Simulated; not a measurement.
The promethium ion Pm3+, 58 electrons, occupied as [Xe] 4f4. All-electron calculation, Dirac Kohn-Sham, PBE, spin-unpolarised, spherical densities, finite nucleus; open shells are shared between the two j in proportion to 2j + 1; Fermi nuclear charge, rms radius 4.962 fm. Program: a radial shooting solver on a logarithmic mesh with Libxc functionals.

X-ray form factor f0, the Fourier transform of the density (f0(0) = 58):

| sin(theta)/lambda (1/angstrom) | f0 (electrons) |
|---|---|
| 0.05 | 57.333 |
| 0.1 | 55.459 |
| 0.15 | 52.708 |
| 0.2 | 49.490 |
| 0.25 | 46.172 |
| 0.3 | 43.008 |
| 0.4 | 37.543 |
| 0.5 | 33.175 |
| 0.6 | 29.563 |
| 0.8 | 23.862 |
| 1 | 19.902 |
| 1.25 | 16.754 |
| 1.5 | 14.545 |
| 2 | 10.782 |

The run behind this took 0.15 s of wall time on one thread (processor not recorded).
